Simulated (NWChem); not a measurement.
|  | SMILES | formula | geometry optimised at |
|---|---|---|---|
| A | [OH][Ge]([OH])([OH])[Cl] | GeH3O3Cl | PBE-D3(BJ)/def2-SVP |
| B | CC(C)Br | C3H7Br | PBE0/def2-SVP |
| C | CC(CC)=O | C4H8O | PBE0/def2-SVP |
| D | Cl[SiH2]O[SiH2]Cl | Si2H4OCl2 | PBE-D3(BJ)/def2-SVP |

**Question.** Rank by dipole moment, lowest first, as NWChem gives it at B3LYP/6-31G*. Flexible species stand in one conformer each, which need not be the lowest.

**Answer.** A (1.10 D), D (1.74 D), B (2.36 D), C (2.72 D)
